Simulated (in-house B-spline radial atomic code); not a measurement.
## Response and correlation of Es LXXXVIII (Es87+)

Closed shell [Ne] 3s2. Computed with an all-electron radial atomic-structure program (B-spline basis): Dirac-Hartree-Fock, relativistic RPA (time-dependent Dirac-Hartree-Fock) for the response and second-order many-body perturbation theory for correlation, no-pair Dirac-Coulomb Hamiltonian, finite nucleus.

Command:
```bash
python run_mb.py task.json out
```
Settings (nuclear radius in fm, box in bohr, cutoff in hartree):
```
basis_form          2
Z                   99
core_configuration  [Ne] 3s2
rms_radius          5.85048
mass_number         252
speed_of_light      137.036
box_radius          1.252
lmax                7
intervals           53
virtual_cutoff      245025.0
```

Cost of the run: 0.9 s on 1 thread of Arm Neoverse V1, on a shared host.

| multipole (bohr³, bohr⁵, bohr⁷) | uncoupled | coupled RPA |
| --- | --- | --- |
| dipole | 0.00058634 | ? |
| quadrupole | 2.6417e-06 | 2.7674e-06 |
| octupole | 2.9694e-08 | 3.0152e-08 |

What is the coupled dipole polarisability?

0.00073156 atomic units, +25 % against the uncoupled value.

Which subshells carry the dipole polarisability?

3s1/2 99.1 %, 2p3/2 0.7 %, 2p1/2 0.1 %.

What does the dipole shielding factor come to?

The dipole shielding factor is 0.119, against the exact N/Z = 12/99 = 0.121 of the non-relativistic theorem.

Dipole polarisability at imaginary frequency:

```json
{"u (Eh)": "0", "α(iu) (bohr³)": "0.0007316"}
{"u (Eh)": "41.3", "α(iu) (bohr³)": "0.0001917"}
{"u (Eh)": "124", "α(iu) (bohr³)": "6.742e-05"}
{"u (Eh)": "248", "α(iu) (bohr³)": "2.944e-05"}
{"u (Eh)": "413", "α(iu) (bohr³)": "1.669e-05"}
{"u (Eh)": "826", "α(iu) (bohr³)": "7.401e-06"}
{"u (Eh)": "1650", "α(iu) (bohr³)": "2.691e-06"}
{"u (Eh)": "4130", "α(iu) (bohr³)": "5.377e-07"}
```

What dispersion coefficients follow for two such ions (the dispersion part alone)?

C6 = (3/π)∫α(iu)²du = 7.499e-06 hartree·bohr⁶ and C8 = 3.053e-07 hartree·bohr⁸.

Lowest J = 1 odd-parity excitations:

| energy (eV) | oscillator strength | leading channel | weight |
| --- | --- | --- | --- |
| 249.16 | 0.0427 | 3s1/2 → p1/2 | 0.999 |
| 1853.2 | 0.945 | 3s1/2 → p3/2 | 0.999 |
| 6835.6 | 0.269 | 3s1/2 → p1/2 | 1.0 |
| 7476.5 | 0.142 | 3s1/2 → p3/2 | 1.0 |
| 9727 | 0.069 | 3s1/2 → p1/2 | 1.0 |
| 10047 | 0.0547 | 3s1/2 → p3/2 | 1.0 |
| 11246 | 0.0294 | 3s1/2 → p1/2 | 1.0 |
| 11428 | 0.0271 | 3s1/2 → p3/2 | 1.0 |

Second-order correlation energy by the highest angular momentum of the excited pair (hartree): s -0.03863, p -0.3046, d -0.2566, f -0.06002, g -0.0213, h -0.007964, i -0.003614, k -0.001872.

What is the second-order correlation energy at the partial-wave limit?

The listed waves sum to -0.6946 hartree; extrapolating the increments as (l + 1/2)⁻⁴ gives -0.69843 hartree, -1.58 eV per electron.
